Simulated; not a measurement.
Po II, 83 electrons, occupied as [Xe] 4f14 5d10 6p5 (not the ground configuration). All-electron calculation, non-relativistic Kohn-Sham, PBE, spin-polarised, spherical densities, point nucleus; open shells are filled with parallel spins first (spin-orbit coupling, left out, can overturn this in heavy ions); relativity is left out, which matters for an element this heavy. Program: a radial shooting solver on a logarithmic mesh with Libxc functionals.

Normalised radial functions P(r) = r R(r), r in bohr:

r         5s down  5p down    5d up
0.001735   0.0860   0.0038   0.0000
0.002738   0.1241   0.0090   0.0001
0.00432    0.1691   0.0210   0.0005
0.006761   0.2081   0.0464   0.0016
0.01067    0.2117   0.0975   0.0057
0.01683    0.1278   0.1844   0.0189
0.02655   -0.0801   0.2905   0.0568
0.0419    -0.3176   0.3188   0.1467
0.0661    -0.2605   0.0906   0.2953
0.1043     0.2641  -0.3562   0.3782
0.1645     0.4367  -0.3441   0.1043
0.2596    -0.4440   0.4570  -0.4541
0.4096    -0.4831   0.4596  -0.3799
0.6462     0.9371  -0.8200   0.5677
1.011      1.1280  -1.1422   1.0669
1.596      0.3243  -0.4155   0.6364
2.518      0.0231  -0.0439   0.1587
3.973      0.0003  -0.0009   0.0133
6.268      0.0000  0.0000   0.0002

5s down: eigenvalue -147.45 eV, 4 radial nodes at r = 0.0229, 0.0853, 0.213, 0.484 bohr, <r> = 0.902 bohr, 90 % of the charge inside 1.28 bohr. 5p down: eigenvalue -110.03 eV, 3 radial nodes at r = 0.0729, 0.205, 0.490 bohr, <r> = 0.960 bohr, 90 % of the charge inside 1.38 bohr. 5d up: eigenvalue -48.161 eV, 2 radial nodes at r = 0.180, 0.503 bohr, <r> = 1.15 bohr, 90 % of the charge inside 1.71 bohr.

Cost: the calculation behind this needed 0.19 s on one thread (processor not recorded).
